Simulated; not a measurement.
Species: the dysprosium ion Dy2+. Configuration: [Xe] 4f9.5 6s0.5 (fractional occupations, a model configuration). Method: Dirac Kohn-Sham, PBE, spin-unpolarised, spherical densities, finite nucleus; open shells are shared between the two j in proportion to 2j + 1; Fermi nuclear charge, rms radius 5.2218 fm; computed with a radial shooting solver on a logarithmic mesh with Libxc functionals.

Unscreened Slater integrals over Kohn-Sham orbitals (cm^-1). Large and small components are both included. Empty in this configuration: 5d3/2.

| integral | value |
|---|---|
| F0(6s1/2,6s1/2) | 59204 |
| F0(6s1/2,4f7/2) | 76822 |
| G3(6s1/2,4f7/2) | 3247.3 |
| F0(6s1/2,4f5/2) | 76910 |
| G3(6s1/2,4f5/2) | 3159.4 |
| F0(6s1/2,5p3/2) | 72626 |
| G1(6s1/2,5p3/2) | 6710.3 |
| F0(6s1/2,5d3/2) | 67218 |
| G2(6s1/2,5d3/2) | 20857 |
| F0(4f7/2,4f7/2) | 244860 |
| F2(4f7/2,4f7/2) | 113670 |
| F4(4f7/2,4f7/2) | 70799 |
| F6(4f7/2,4f7/2) | 50792 |
| F0(4f7/2,4f5/2) | 246830 |
| F2(4f7/2,4f5/2) | 114690 |
| F4(4f7/2,4f5/2) | 71461 |
| G2(4f7/2,4f5/2) | 114420 |
| G4(4f7/2,4f5/2) | 71298 |
| G6(4f7/2,4f5/2) | 51158 |
| F0(4f7/2,5p3/2) | 153650 |
| F2(4f7/2,5p3/2) | 52396 |
| G2(4f7/2,5p3/2) | 28077 |
| G4(4f7/2,5p3/2) | 21398 |
| F0(4f7/2,5d3/2) | 109780 |
| F2(4f7/2,5d3/2) | 26941 |
| G3(4f7/2,5d3/2) | 10878 |
| G5(4f7/2,5d3/2) | 8114.2 |
| F0(4f5/2,4f5/2) | 248830 |
| F2(4f5/2,4f5/2) | 115750 |
| F4(4f5/2,4f5/2) | 72148 |
| F0(4f5/2,5p3/2) | 154160 |
| F2(4f5/2,5p3/2) | 51980 |
| G2(4f5/2,5p3/2) | 27368 |
| G4(4f5/2,5p3/2) | 20943 |
| F0(4f5/2,5d3/2) | 109980 |
| F2(4f5/2,5d3/2) | 26549 |
| G1(4f5/2,5d3/2) | 13704 |
| G3(4f5/2,5d3/2) | 10521 |
| F0(5p3/2,5p3/2) | 128200 |
| F2(5p3/2,5p3/2) | 68978 |
| F0(5p3/2,5d3/2) | 100140 |
| F2(5p3/2,5d3/2) | 47397 |
| G1(5p3/2,5d3/2) | 55635 |
| G3(5p3/2,5d3/2) | 34044 |
| F0(5d3/2,5d3/2) | 85301 |
| F2(5d3/2,5d3/2) | 43790 |

Timing: the calculation behind this took 0.18 s (wall time) on one thread (processor not recorded).
